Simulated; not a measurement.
Program: an electronic-structure code.

The input (input.yaml):

```yaml
accuracy: low
crystal:
  lattice:
    - [6.573138, 0.0, 0.0]
    - [0.0, 6.573138, 0.0]
    - [0.0, 0.0, 6.573138]
  atoms:
    - { symbol: O, position: [0.19090463, 0.24934175, 0.63163832] }
    - { symbol: H, position: [0.15411778, 0.38530724, 0.58319954] }
    - { symbol: H, position: [0.06166983, 0.1606325, 0.61093982] }
    - { symbol: O, position: [0.85793143, -0.0497789, 0.62907456] }
    - { symbol: H, position: [0.73799812, 0.00441333, 0.57864455] }
    - { symbol: H, position: [0.83101441, -0.11056809, 0.76135839] }
    - { symbol: O, position: [0.16136271, 0.64372548, 0.01095817] }
    - { symbol: H, position: [0.24668557, 0.69904409, -0.09897498] }
    - { symbol: H, position: [0.26942245, 0.62887358, 0.11311251] }
    - { symbol: O, position: [0.72273194, 0.56118755, 0.50054425] }
    - { symbol: H, position: [0.78141373, 0.69634323, 0.51604217] }
    - { symbol: H, position: [0.70499564, 0.54143496, 0.35004055] }
    - { symbol: O, position: [0.40038654, 0.75821147, 0.74201866] }
    - { symbol: H, position: [0.41981, 0.87209858, 0.64027199] }
    - { symbol: H, position: [0.50795719, 0.67447746, 0.67475125] }
    - { symbol: O, position: [0.96465844, 0.19602789, 0.0643425] }
    - { symbol: H, position: [0.84547759, 0.28018591, 0.10458573] }
    - { symbol: H, position: [0.89757415, 0.05671723, 0.05395223] }
    - { symbol: O, position: [0.80906094, 0.78510238, 0.99700032] }
    - { symbol: H, position: [0.69244031, 0.70416642, 1.06353913] }
    - { symbol: H, position: [0.9591285, 0.72351449, 1.00304825] }
    - { symbol: O, position: [0.46435966, 0.08097034, 0.40043791] }
    - { symbol: H, position: [0.37391995, 0.14959912, 0.50422573] }
    - { symbol: H, position: [0.47280277, 0.17330707, 0.28767116] }
    - { symbol: Li, position: [0.21595194, 0.29609569, 0.94850141] }
    - { symbol: Cl, position: [0.51696882, 0.42095824, 1.07237753] }
basis:
  ecutwfc: 420.0
kpoints:
  mp_grid: { grid: [1, 1, 1] }
hamiltonian:
  xc: lda
scf:
  occupations: { method: fermi_dirac, width: 0.02 }
  lower_state_search: "off"
  max_iter: 58
md:
  timestep: 0.5
  n_steps: 25
  ensemble: nvt_langevin
  initial_velocities: maxwell_boltzmann
  seed: 806833
  masses: [{ species: H, mass: 2.014 }]
```

Run as:

```bash
$ dft run input.yaml --threads 1 --pin off --max-ram 3072MiB --backend cpu --events-out ev --progress --plain --runs-dir out
```

Problem. Does this input run?

Solution. The input was rejected before any iteration.

```
Error: invalid value for `md.temperature`: is required — the nvt_* ensembles, npt_langevin and the maxwell_boltzmann velocity draw need a target temperature in K
```

The LDA dynamics run behind this (26 atoms in its input) lasted 0.02 s of wall time on one thread of Arm Neoverse V1. The host was shared, and the program was a development build.
